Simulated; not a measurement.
The numbers below are computed, except where a source is named.
Np III, 91 electrons, occupied as [Rn] 5f1 7p4 (not the ground configuration).

Code: a radial shooting solver on a logarithmic mesh with Libxc functionals. Model: scalar-relativistic Kohn-Sham, PBE, spin-polarised, spherical densities, finite nucleus; open shells are filled with parallel spins first (spin-orbit coupling, left out, can overturn this in heavy ions); Fermi nuclear charge, rms radius 5.7436 fm.

Energy parts (hartree):
part                       energy
total                 -28745.6220
kinetic                33913.8341
electron-nucleus      -72722.2925
Hartree                10541.9488
exchange-correlation    -479.1124

Orbitals (lengths in bohr, moments of r in powers of bohr; <r^-3> diverges for s and p1/2; r(90%) holds 90 % of the orbital's charge):
| orbital | occ. | eigenvalue (hartree) | <r> | <r^4> | r(90%) | <r^-3> |
|---|---|---|---|---|---|---|
| 1s up | 1 | -4375.618 | 0.01344 | 1.851e-07 | 0.0249 | - |
| 1s down | 1 | -4375.617 | 0.01344 | 1.851e-07 | 0.0249 | - |
| 2s up | 1 | -822.9591 | 0.05640 | 0.00002521 | 0.0882 | - |
| 2s down | 1 | -822.9587 | 0.05640 | 0.00002521 | 0.0882 | - |
| 2p up | 3 | -681.9154 | 0.05269 | 0.00002317 | 0.0862 | 49730 |
| 2p down | 3 | -681.9147 | 0.05269 | 0.00002317 | 0.0862 | 49730 |
| 3s up | 1 | -209.8039 | 0.1455 | 0.0008881 | 0.214 | - |
| 3s down | 1 | -209.7989 | 0.1455 | 0.0008881 | 0.214 | - |
| 3p up | 3 | -170.7310 | 0.1500 | 0.001067 | 0.224 | 12110 |
| 3p down | 3 | -170.7258 | 0.1500 | 0.001067 | 0.224 | 12110 |
| 3d up | 5 | -137.2693 | 0.1365 | 0.0008248 | 0.211 | 1333 |
| 3d down | 5 | -137.2652 | 0.1365 | 0.0008247 | 0.211 | 1333 |
| 4s up | 1 | -55.03907 | 0.3147 | 0.01784 | 0.450 | - |
| 4s down | 1 | -55.03541 | 0.3147 | 0.01784 | 0.450 | - |
| 4p up | 3 | -42.27007 | 0.3394 | 0.02488 | 0.490 | 3204 |
| 4p down | 3 | -42.26687 | 0.3394 | 0.02488 | 0.490 | 3204 |
| 4d up | 5 | -29.57502 | 0.3519 | 0.03117 | 0.520 | 322.2 |
| 4d down | 5 | -29.57151 | 0.3519 | 0.03116 | 0.520 | 322.2 |
| 4f up | 7 | -16.19680 | 0.3471 | 0.03525 | 0.537 | 72.36 |
| 4f down | 7 | -16.19159 | 0.3471 | 0.03522 | 0.537 | 72.36 |
| 5s up | 1 | -13.54554 | 0.6518 | 0.3144 | 0.919 | - |
| 5s down | 1 | -13.52859 | 0.6515 | 0.3137 | 0.918 | - |
| 5p up | 3 | -9.55786 | 0.7323 | 0.5130 | 1.04 | 774.0 |
| 5p down | 3 | -9.53601 | 0.7317 | 0.5115 | 1.04 | 775.7 |
| 5d up | 5 | -5.37870 | 0.8507 | 0.9989 | 1.23 | 64.79 |
| 5d down | 5 | -5.35147 | 0.8499 | 0.9964 | 1.23 | 64.99 |
| 6s up | 1 | -3.13800 | 1.370 | 6.071 | 1.92 | - |
| 6s down | 1 | -3.10877 | 1.373 | 6.124 | 1.93 | - |
| 6p up | 3 | -2.05616 | 1.621 | 12.23 | 2.29 | 157.1 |
| 6p down | 3 | -2.03379 | 1.624 | 12.27 | 2.30 | 155.4 |
| 5f up | 1 | -1.52539 | 1.184 | 4.705 | 1.81 | 8.092 |
| 5f down | 0 | -1.49545 | 1.186 | 4.747 | 1.82 | 8.085 |
| 7p up | 3 | -0.60487 | 3.590 | 277.6 | 5.00 | 29.83 |
| 7p down | 1 | -0.55888 | 3.616 | 293.2 | 5.08 | 30.22 |

The highest occupied level is 7p down at -15.208 eV. The configuration is held as typed, so some empty levels lie below it. Summed over all electrons, <r^2> = 98.23 bohr^2, which gives a Langevin (diamagnetic) susceptibility term of -77.8 x 10^-6 cm^3/mol. The density falls to 0.001 e/bohr^3 at r = 5.34 bohr.

Run time: the run behind this took 0.59 s (wall time) on one thread (processor not recorded).
